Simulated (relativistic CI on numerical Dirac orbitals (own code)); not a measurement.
# Line list: Forbidden lines, Og⁶⁶⁺

Calculated at this level of theory: Dirac-Coulomb-Breit CI, separate exchange-only KLI orbitals for each configuration, QED by a radiative potential, unscaled Slater integrals (own radial code, finite nucleus).

Configurations in the expansion (outside the closed core [Ar] 3d10): 4s2 4p6 4d10 4f6, 4s2 4p6 4d9 4f7, 4s2 4p6 4d10 4f5 5s, 4s2 4p5 4d10 4f7, 4s2 4p6 4d10 4f4 5s2, 4s2 4p6 4d10 4f5 5p, 4s2 4p6 4d10 4f4 5s 5p, 4s2 4p5 4d10 4f5 5s2, 4p6 4d10 4f8. Levels of other configurations are missing.

```
λ vac (Å)                      Lower                       Upper  Type   A (s⁻¹)        gf  Branching (%)
   207.25  4s2 4p6 4d10 4f6 5D_2 [4]  4s2 4p6 4d10 4f6 5G_2 [23]    M1  9.21e+05  2.97e-05           37.3
   211.76  4s2 4p6 4d10 4f6 3H_5 [7]  4s2 4p6 4d10 4f6 3H_4 [32]    M1  1.26e+06  7.65e-05           77.7
   217.34  4s2 4p6 4d10 4f6 3K_6 [3]  4s2 4p6 4d10 4f6 3I_5 [17]    M1  9.05e+05  7.05e-05           46.4
   221.30  4s2 4p6 4d10 4f6 3H_5 [7]  4s2 4p6 4d10 4f6 5I_6 [31]    M1  7.55e+05  7.21e-05           99.5
   222.50  4s2 4p6 4d10 4f6 3F_3 [5]  4s2 4p6 4d10 4f6 5G_2 [23]    M1  1.53e+06  5.70e-05           62.1
   224.90  4s2 4p6 4d10 4f6 3G_4 [6]  4s2 4p6 4d10 4f6 5G_3 [28]    M1  1.78e+06  9.46e-05           80.9
   225.03  4s2 4p6 4d10 4f6 5D_1 [2]   4s2 4p6 4d10 4f6 5D_2 [9]    M1  3.67e+06  1.39e-04           92.0
   225.44  4s2 4p6 4d10 4f6 3K_6 [3]  4s2 4p6 4d10 4f6 5G_5 [15]    M1  5.87e+05  4.92e-05           37.8
   226.51  4s2 4p6 4d10 4f6 3H_5 [7]  4s2 4p6 4d10 4f6 3I_6 [27]    M1  5.30e+05  5.30e-05           98.5
   227.20  4s2 4p6 4d10 4f6 3G_4 [6]  4s2 4p6 4d10 4f6 3H_5 [26]    M1  9.64e+05  8.21e-05           99.0
   227.87  4s2 4p6 4d10 4f6 5D_1 [2]   4s2 4p6 4d10 4f6 7F_0 [8]    M1  5.33e+06  4.15e-05          100.0
   232.87  4s2 4p6 4d10 4f6 3K_6 [3]  4s2 4p6 4d10 4f6 3K_7 [12]    M1  1.47e+06  1.80e-04          100.0
   234.55  4s2 4p6 4d10 4f6 5D_2 [4]  4s2 4p6 4d10 4f6 7F_1 [13]    M1  2.36e+06  5.84e-05           99.1
   245.79  4s2 4p6 4d10 4f6 3P_0 [1]   4s2 4p6 4d10 4f6 5D_1 [2]    M1  2.31e+06  6.27e-05          100.0
   250.71  4s2 4p6 4d10 4f6 3K_6 [3]  4s2 4p6 4d10 4f6 5G_6 [10]    M1  2.14e+06  2.63e-04           96.4
   250.90  4s2 4p6 4d10 4f6 5D_2 [4]  4s2 4p6 4d10 4f6 7F_3 [11]    M1  1.34e+06  8.85e-05           64.6
   253.93  4s2 4p6 4d10 4f6 3F_3 [5]  4s2 4p6 4d10 4f6 7F_4 [14]    M1  7.41e+05  6.44e-05           42.2
   260.76  4s2 4p6 4d10 4f6 3H_5 [7]  4s2 4p6 4d10 4f6 3I_5 [17]    M1  9.01e+05  1.01e-04           46.2
   272.51  4s2 4p6 4d10 4f6 3H_5 [7]  4s2 4p6 4d10 4f6 5G_5 [15]    M1  6.96e+05  8.52e-05           44.7
   272.85  4s2 4p6 4d10 4f6 3G_4 [6]  4s2 4p6 4d10 4f6 7F_4 [14]    M1  8.61e+05  8.65e-05           49.0
```

Terms are leading LS components. Brackets give the number of a level in order of energy, since labels repeat. The list gives strong lines, with weight on those to low levels, among the lowest 400 of 9685 levels, so that lines to higher ones, which can be the strongest, are missing. Levels whose partners in the same complex of configurations lie outside the list can be far off, and so can their lines. Rates are taken at the computed energies, electric ones in the length gauge.

At this charge energies of transitions that change n are usually good to better than 1 %, and those within a shell (Δn = 0) to a few per cent.

LS names give the leading component of a level, which can be under half, so a name can repeat, a term be missing and a line seem to break the LS rules.

The calculation behind this took 14 s of wall time on one thread (processor not recorded).
